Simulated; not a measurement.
Trial structure: Ge2H9Si2 (charge +1), drawn as [SiH3][SiH2][GeH2][GeH2+].

```xyz
13

Si    -0.9074    -1.2122    -0.3739
Ge     1.3479    -0.8143    -0.4103
Ge     1.8721     1.2167     0.7725
Si    -1.9873     0.6019     0.2970
H     -1.2252    -2.3737     0.4712
H     -1.3954    -1.5397    -1.7324
H      2.0890    -2.0014     0.2748
H      1.8471    -0.7488    -1.8866
H      3.4197     1.2869     1.2462
H      1.6470     2.5608    -0.1101
H     -2.6489     1.3164    -0.7938
H     -1.0550     1.5275     0.9633
H     -3.0035     0.1800     1.2821
```
Charge +1, spin multiplicity 1.

Task: Does this structure survive relaxation with PBE0/def2-TZVP, restricted, and what comes out?

Result: After 28 energy evaluations the energy has fallen by 45.8 kcal/mol and it rearranges. Against the intended bonding: Newly counted as bonds: Ge3–H12 (2.95 → 1.75 Å). The end point (C1): minimum.

Final geometry:
```xyz
13

Si    -0.9023    -1.5384    -0.2771
Ge     1.3347    -0.8866    -0.8174
Ge     1.3344     1.1199     0.5958
Si    -1.6387     0.6420     0.1794
H     -0.9239    -2.3283     0.9760
H     -1.6775    -2.1496    -1.3794
H      2.4596    -1.7937    -0.3197
H      1.5297    -0.4046    -2.2554
H      1.6913     1.0139     2.0821
H      1.4906     2.5395     0.0445
H     -1.6722     1.5432    -0.9950
H     -0.3710     1.2653     0.9639
H     -2.6547     0.9776     1.2022
```

Bonds are judged by distance (1.2 times the sum of covalent radii, 1.32 for bridging hydrogen, 1.5 where pieces are held stiffly; atoms across a flat four-ring of two O, N, S or halogen bridges, and doubly bridged s-block atoms, are not joined).
